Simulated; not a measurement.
`CCC(C)C(C)C` + `[SiH3]OBCl` → `CB(Cl)O[SiH3]` + `CCC(C)CC`  (formal exchange of groups at a C–C bond)

Isolated molecules relaxed with PBE0-D4/def2-TZVP; ΔE leaves out vibrations. CCSD(T)/CBS adds triple-zeta CCSD(T) − MP2 to the extrapolated MP2 energy (def2 sets, frozen cores). This one scheme is used for every species. Functionals use def2-TZVPP. B3LYP here is the variant with VWN-RPA as its local correlation; programs differ in this. One conformer a species, not always the lowest.

**Question.** Is it downhill or uphill in electronic energy at CCSD(T)/CBS, and by how much? (Estimate.)

**Answer.** The calculation gave: Downhill: ΔE = -49.1 kJ/mol.

**Question.** What do these levels give: PBE-D4, B3LYP-D4, ωB97X-V, ωB97M-V, B2PLYP, r2SCAN, PBE0, B3LYP, MP2/def2-TZVPP, SCS-MP2/def2-TZVPP, CCSD(T)/def2-TZVPP, MP2/def2-QZVPP? (Best estimate.)

**Answer.** The calculation gave: PBE-D4 -54.0, B3LYP-D4 -53.4, ωB97X-V -50.9, ωB97M-V -52.4, B2PLYP -53.6, r2SCAN -57.3, PBE0 -57.0, B3LYP -57.6, MP2/def2-TZVPP -47.2, SCS-MP2/def2-TZVPP -46.9, CCSD(T)/def2-TZVPP -48.0, MP2/def2-QZVPP -47.8 kJ/mol.

Largest T1 diagnostic among the species: 0.012.

In def2-TZVPP, CCSD(T) changes the Hartree–Fock value by +8.8 kJ/mol (the triples alone add +1.6 kJ/mol) and MP2 changes it by +9.5 kJ/mol. The D4 term adds +4.2 kJ/mol with B3LYP and +2.5 kJ/mol with PBE0; it sums over pairs of atoms, weighted by their polarisabilities, and B3LYP, whose exchange is more repulsive, gets the larger term.

Wall-clock times of runs on species here (8 to 23 atoms): PBE-D4/def2-TZVPP single point (4 runs), 2.9 to 4.9 s each on 2 to 4 threads, plus one NVIDIA H100 GPU for 2 of the runs; PBE0-D4/def2-TZVP vibrational analysis (2 runs), 2.5 to 3.2 min each on 2 to 4 threads. The processor was AMD EPYC 7R13 (where recorded). Some hosts and some GPUs were shared with other jobs. The program was a development build.
